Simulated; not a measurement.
**Question.** Predict a relaxed structure of cis-MoCpMe(P(NMe2)3)(CO)2 (C14H26MoN3O2P), charge 0, singlet, at r2SCAN-D4/def2-SVP.

**Answer.** 
```xyz
47

C     2.2154    1.4066   -2.1480
C     1.4767    1.4674   -3.3681
C     1.2136    0.1244   -3.7891
C     1.7793   -0.7538   -2.8132
C     2.3996    0.0408   -1.8038
C    -0.2716    2.4073   -0.6556
C    -3.0344    0.0830    0.3435
C    -2.1546   -0.8985    2.3849
C     0.4295   -2.8625   -0.1239
C     0.8263   -2.2447    2.1597
C    -0.1449    1.6709    2.5324
C     1.9548    0.7502    1.7511
C    -1.2525   -0.9765   -2.0793
C    -1.5170    1.3696   -2.5994
Mo    0.0273    0.4734   -1.8445
N    -1.8566   -0.2839    1.1048
N     0.4962   -1.7681    0.8271
N     0.5132    0.6241    1.7767
O    -2.0358   -1.8269   -2.2525
O    -2.4134    1.9339   -3.0838
P    -0.2631   -0.2515    0.5033
H     2.5612    2.2639   -1.5707
H     1.1932    2.3761   -3.8997
H     0.7042   -0.1741   -4.7050
H     1.7764   -1.8432   -2.8560
H     2.9328   -0.3375   -0.9323
H     0.5689    2.5332    0.0426
H    -1.2059    2.4812   -0.0784
H    -0.2556    3.2529   -1.3624
H    -2.7419    0.5863   -0.5854
H    -3.6483   -0.8007    0.0814
H    -3.6647    0.7772    0.9322
H    -2.9031   -0.2944    2.9301
H    -2.5681   -1.9203    2.2697
H    -1.2570   -0.9549    3.0138
H     1.3627   -3.4535   -0.0749
H     0.3185   -2.4848   -1.1459
H    -0.4159   -3.5510    0.0822
H     0.8642   -1.4117    2.8723
H     1.8180   -2.7347    2.1457
H     0.0948   -2.9924    2.5274
H     0.0492    1.5423    3.6155
H     0.2087    2.6787    2.2419
H    -1.2295    1.6353    2.3687
H     2.2958    1.6534    1.2013
H     2.3462    0.8210    2.7828
H     2.4070   -0.1340    1.2810
```
The metal has 9 neighbours: C 2.40 Å, C 2.33 Å, C 2.30 Å, C 2.35 Å, C 2.41 Å, C 2.29 Å, C 1.95 Å, C 1.94 Å, P 2.47 Å. This is one stationary point.

In the def2 sets Mo takes a core potential; there is no spin–orbit coupling. Single mean-field runs in def2-SVP are fitted with def2-universal-jkfit. Another isomer (singlet) lies 0.15 eV lower at PBE0-D4/def2-TZVP; other spin states weren't run for this one.

The r2SCAN-D4/def2-SVP relaxation behind this (47 atoms in its input) took 1.9 min of wall time on one NVIDIA H100 GPU, with 4 threads of AMD EPYC 7R13. Launch command: `dft run in.yaml --threads 4 --pin off --events-out ev --progress --plain --max-ram 41984MiB --backend cuda --devices 0, --max-vram 37GiB`. The host and GPU were shared, so the time is rough. The program was a development build.
